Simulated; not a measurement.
All-electron atom: Cm in [Rn] 5f7 6d1 7s2.

All-electron calculation, scalar-relativistic Kohn-Sham, PBE, spin-unpolarised, spherical densities, finite nucleus; Fermi nuclear charge, rms radius 5.8153 fm. Program: a radial shooting solver on a logarithmic mesh with Libxc functionals.

Energy parts (eV):
total: -848974.49
kinetic: 1015875.46
electron-nucleus: -2164742.08
Hartree: 313760.40
exchange-correlation: -13868.27

Orbitals (lengths in bohr, moments of r in powers of bohr; r(max) is where P^2 peaks; r(90%) holds 90 % of the orbital's charge):
orbital  occ.  eigenvalue (eV)    r(max)      <r>  r(90%)   <1/r>
1s          2        -128702.5  0.007511  0.01280  0.0238   132.6
2s          2        -24469.83   0.04519  0.05371  0.0841   31.29
2p          6        -20026.04   0.03909  0.05065  0.0830   25.51
3s          2        -6266.218    0.1282   0.1387   0.204   11.49
3p          6        -5044.580    0.1321   0.1439   0.215   9.880
3d         10        -4050.347    0.1082   0.1312   0.203   9.118
4s          2        -1639.065    0.2849   0.2989   0.427   5.029
4p          6        -1240.505    0.3065   0.3237   0.467   4.376
4d         10        -862.3633    0.3092   0.3351   0.495   3.952
4f         14        -470.4160    0.2663   0.3275   0.505   3.613
5s          2        -373.4656    0.5854   0.6134   0.864   2.302
5p          6        -247.5478    0.6523   0.6923   0.983   1.974
5d         10        -121.0849    0.7311   0.8043    1.17   1.651
5f          7          -6.8236    0.9167    1.230    1.98   1.091
6s          2         -55.8885     1.232    1.345    1.91  0.9841
6p          6         -25.9694     1.483    1.682    2.43  0.7690
6d          1          -2.0164     2.248    3.204    5.20  0.4118
7s          2          -4.5164     3.250    3.832    5.64  0.3262

The highest occupied level is 6d at -2.016 eV. The density falls to 0.001 e/bohr^3 at r = 5.21 bohr. Summed over all electrons, <r^2> = 97.99 bohr^2, which gives a Langevin (diamagnetic) susceptibility term of -77.6 x 10^-6 cm^3/mol.

Time and hardware: the calculation behind this needed 0.18 s of wall time on one thread (processor not recorded).
